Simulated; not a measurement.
All-electron atom: Ra IV in [Hg] 6p5. Method: scalar-relativistic Kohn-Sham, BLYP, spin-unpolarised, spherical densities, finite nucleus; Fermi nuclear charge, rms radius 5.7211 fm; computed with a radial shooting solver on a logarithmic mesh with Libxc functionals.

Unscreened Slater integrals over Kohn-Sham orbitals (cm^-1). Empty in this configuration: 7s.

| integral | value |
|---|---|
| F0(6p,6p) | 98740 |
| F2(6p,6p) | 54253 |
| F0(6p,6s) | 107320 |
| G1(6p,6s) | 67624 |
| F0(6p,5d) | 120080 |
| F2(6p,5d) | 40421 |
| G1(6p,5d) | 12998 |
| G3(6p,5d) | 12093 |
| F0(6p,5p) | 122990 |
| F2(6p,5p) | 33859 |
| G0(6p,5p) | 5872.2 |
| G2(6p,5p) | 8077.8 |
| F0(6p,7s) | 65348 |
| G1(6p,7s) | 7803.6 |
| F0(6s,6s) | 119890 |
| F0(6s,5d) | 140920 |
| G2(6s,5d) | 25987 |
| F0(6s,5p) | 145510 |
| G1(6s,5p) | 12508 |
| F0(6s,7s) | 67344 |
| G0(6s,7s) | 3666.0 |
| F0(5d,5d) | 198750 |
| F2(5d,5d) | 105320 |
| F4(5d,5d) | 71407 |
| F0(5d,5p) | 215620 |
| F2(5d,5p) | 112030 |
| G1(5d,5p) | 138900 |
| G3(5d,5p) | 87338 |
| F0(5d,7s) | 71009 |
| G2(5d,7s) | 3491.0 |
| F0(5p,5p) | 238820 |
| F2(5p,5p) | 129040 |
| F0(5p,7s) | 71913 |
| G1(5p,7s) | 2131.6 |
| F0(7s,7s) | 54925 |

Derived for the open shells (J is the average intra-shell exchange parameter used in DFT+U). 6p: J = F2/5 = 10850 cm^-1.

Cost: the run behind this took 0.13 s of wall time on one thread (processor not recorded).
